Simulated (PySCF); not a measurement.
C₅H₄BF₂N.
Numbering: `[F:1][B:2]([F:3])[c:4]1[cH:5][cH:6][cH:7][cH:8][n:9]1` (hydrogens: H10 on C5; H11 on C6; H12 on C7; H13 on C8)

Geometry (PBE0-D3(BJ)/def2-SVP, Å), atoms numbered from 1 in this order:
```
atom  x, y, z in Å
F1     2.8842   -1.2430   -0.9195
B2     2.2642   -0.1353   -0.5859
F3     2.9666    0.9861   -0.6231
C4     0.7618   -0.1065   -0.1522
C5     0.1381    1.1030    0.1830
C6    -1.2004    1.0911    0.5684
C7    -1.8659   -0.1291    0.6050
C8    -1.1621   -1.2857    0.2528
N9     0.1109   -1.2825   -0.1141
H10    0.7036    2.0365    0.1384
H11   -1.7148    2.0176    0.8354
H12   -2.9154   -0.1935    0.9013
H13   -1.6642   -2.2603    0.2717
```

Level of theory: PBE0-D3(BJ)/def2-SVP geometry optimisation, gas phase in PySCF.

Masses are those of the commonest isotopes; rigid-rotor values at the optimised geometry. 

Q: What are A, B and C (GHz)?

A: Ia = 134.03, Ib = 446.57, Ic = 580.59 u·Å²; 505379 MHz·u·Å²/I gives 3771, 1132 and 870.5 MHz, that is A = 3.7705, B = 1.1317, C = 0.8705 GHz.

Q: Classify the top.

A: An asymmetric top: κ = (2 × 1132 − 3771 − 870.5)/(3771 − 870.5) = -0.82.

Q: Is it planar, by Δ = Ic − Ia − Ib?

A: Planar: Δ = Ic − Ia − Ib = -0.01 u·Å². For a rigid frame Δ = −2 Σ m c², so it vanishes when all atoms lie in the ab plane; here none is more than 0.01 Å from it.

Q: Where do the levels up to J = 3 lie, in MHz?

A: Above 0(0,0):
J = 1: 1(0,1) 2002, 1(1,1) 4641, 1(1,0) 4902
J = 2: 2(0,2) 5988, 2(1,2) 8384, 2(1,1) 9168, 2(2,1) 17084, 2(2,0) 17103
J = 3: 3(0,3) 11921, 3(1,3) 13987, 3(1,2) 15554, 3(2,2) 23091, 3(2,1) 23182, 3(3,1) 36949, 3(3,0) 36950
The levels of one J sum to (2J + 1)J(J + 1)(A + B + C)/3.

Q: Which types of transition are allowed, and where do some lines up to J = 3 fall?

A: The dipole components are |μa| = 3.12 D, |μb| = 1.78 D, |μc| = 0.00 D; the mirror of this Cs structure is the ab plane, so μc vanishes by symmetry (the 0.02 D computed is a residue) and there are no c-type lines. Intensities carry the squares of the components, which stand as 1.00 : 0.33 (a : b). Some lines, for components of 0.1 D or more:

```tsv
type	branch	J(Ka,Kc)	MHz	lower level (cm⁻¹)
a	Q	2(1,1) ← 2(1,2)	784	0.280
b	R	2(0,2) ← 1(1,1)	1347	0.155
a	R	1(0,1) ← 0(0,0)	2002	0.000
b	Q	2(1,1) ← 2(0,2)	3180	0.200
b	R	3(0,3) ← 2(1,2)	3537	0.280
a	R	2(1,2) ← 1(1,1)	3743	0.155
a	R	2(1,1) ← 1(1,0)	4266	0.164
b	R	1(1,1) ← 0(0,0)	4641	0.000
a	R	3(0,3) ← 2(0,2)	5933	0.200
a	R	3(2,2) ← 2(2,1)	6006	0.570
b	R	2(1,2) ← 1(0,1)	6382	0.067
b	Q	3(2,1) ← 3(1,2)	7628	0.519
b	Q	2(2,0) ← 2(1,1)	7935	0.306
b	R	3(1,3) ← 2(0,2)	7999	0.200
b	Q	2(2,1) ← 2(1,2)	8700	0.280
b	Q	3(2,2) ← 3(1,3)	9103	0.467
b	Q	3(3,0) ← 3(2,1)	13768	0.773
b	Q	3(3,1) ← 3(2,2)	13858	0.770
b	R	3(2,2) ← 2(1,1)	13923	0.306
b	R	3(2,1) ← 2(1,2)	14798	0.280
```

Stationary, but not proved a minimum. Constants of a rigid frame at the computed geometry: no zero-point averaging, no centrifugal distortion. Quadrupole hyperfine structure (11B, 14N) is left out.

Time: 1.7 min wall; peak memory 0.78 GiB. Hardware: one thread, Arm Neoverse V1 (aarch64), shared host. These figures are those of the optimisation.
